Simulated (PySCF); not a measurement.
Telling isomers of C₆H₇N₃ apart by NMR

A single conformation, gas phase, non-relativistic Hamiltonian, fast rotation and ring inversion assumed for equivalent nuclei. NMR shieldings at PBE0/pcSseg-1/GIAO; geometry from GFN2-xTB; PySCF 2.14.0 with density-fitted response routines.

δ = σ(ref) − σ, references computed at the same level: $^{1}$H (31.72 ppm), $^{13}$C (186.93 ppm) vs TMS. Where no couplings were computed, multiplicities follow the n + 1 count of equivalent neighbours, and m marks all less simple cases (inequivalent or close neighbours, rings, F or P nearby). Shifts are as computed. Against solution values, carbons near 30 ppm lie about +3 ppm off and those near 130 ppm about +5 ppm. Of 1211 compounds with measured shifts, 218 miss one by over three times the rms of a fit or turn the order of signals round; such compounds aren't used in these exercises.

(1) Tabulate the signals of `c1nncc(C2CC2)n1`, `C#CCn1ncc(C)n1`, `C#CCn1nncc1C`, `C#CCn1cc(C)nn1`, `CCn1nccc1C#N`, `c1cc(C2CC2)nnn1` and their relative energies.

(2) What is the quickest way to tell C#CCn1cc(C)nn1 from c1cc(C2CC2)nnn1?

(3) What is the quickest way to tell C#CCn1cc(C)nn1 from CCn1nccc1C#N?

(4) What is the quickest way to tell C#CCn1nncc1C from C#CCn1cc(C)nn1?

Answers

(1) 
```json
{"SMILES": "c1nncc(C2CC2)n1", "carbon types": "1×C 3×CH 2×CH2", "δC": "169.8, 162.3, 156.8, 17.9, 17.5", "δH": "9.71 (s, 1H), 9.67 (s, 1H), 1.72 (m, 1H), 1.41 (m, 2H), 1.25 (m, 2H)", "E rel. (kcal/mol)": "23.6"}
{"SMILES": "C#CCn1ncc(C)n1", "carbon types": "2×C 2×CH 1×CH2 1×CH3", "δC": "149.6, 138.7, 83.1, 81.3, 45.4, 13.0", "δH": "7.49 (s, 1H), 5.13 (d, 2H), 2.53 (s, 3H), 1.80 (t, 1H)", "E rel. (kcal/mol)": "44.6"}
{"SMILES": "C#CCn1nncc1C", "carbon types": "2×C 2×CH 1×CH2 1×CH3", "δC": "139.1, 138.0, 82.5, 81.7, 39.2, 11.1", "δH": "7.58 (s, 1H), 5.19 (d, 2H), 2.66 (s, 3H), 1.86 (t, 1H)", "E rel. (kcal/mol)": "49.7"}
{"SMILES": "C#CCn1cc(C)nn1", "carbon types": "2×C 2×CH 1×CH2 1×CH3", "δC": "149.2, 127.4, 83.5, 81.9, 40.6, 13.3", "δH": "7.67 (s, 1H), 5.20 (d, 2H), 2.62 (s, 3H), 1.91 (t, 1H)", "E rel. (kcal/mol)": "49.9"}
{"SMILES": "CCn1nccc1C#N", "carbon types": "2×C 2×CH 1×CH2 1×CH3", "δC": "141.5, 123.5, 117.9, 117.0, 49.6, 19.0", "δH": "7.59 (m, 1H), 7.00 (m, 1H), 4.49 (q, 2H), 1.55 (t, 3H)", "E rel. (kcal/mol)": "0.0"}
{"SMILES": "c1cc(C2CC2)nnn1", "carbon types": "1×C 3×CH 2×CH2", "δC": "169.8, 152.1, 122.1, 19.6, 17.8", "δH": "8.97 (d, 1H), 7.19 (d, 1H), 1.79 (m, 2H), 1.73 (m, 1H), 1.33 (m, 2H)", "E rel. (kcal/mol)": "41.0"}
```

Energies are electronic energies at PBE0/pcSseg-1 on these geometries, without zero-point or thermal terms, each for the one conformer computed, which needn't be the lowest.

(2) Count the carbon signals: 6 against 5. The first has an alkyne carbon (C) at 83.5 ppm, the second a three-membered-ring carbon (CH) at 19.6 ppm. Their most deshielded carbons lie at 149.2 and 169.8 ppm. In the proton spectra the most deshielded non-exchanging signals are 7.67 (s, 1H) and 8.97 (d, 1H).

(3) Both give the same number of carbon signals, with the same numbers of each carbon type, so the positions decide. The first has a terminal alkyne carbon (CH) at 81.9 ppm, the second a nitrile carbon (C) at 117.0 ppm. Their most deshielded carbons lie at 149.2 and 141.5 ppm.

(4) Both give the same number of carbon signals, with the same numbers of each carbon type, so the positions decide. The first has an aromatic CH next to a ring nitrogen at 138.0 ppm, the second an aromatic CH next to a ring nitrogen at 127.4 ppm. Their most deshielded carbons lie at 139.1 and 149.2 ppm.

Run times: 6 timed runs behind this (PBE0/pcSseg-1 NMR shielding; inputs of 16 atoms) took 27 to 80 s of wall time each (median 43 s), on one thread of various Arm Neoverse and Intel Xeon processors (where recorded). Some hosts were shared, so the times are rough.
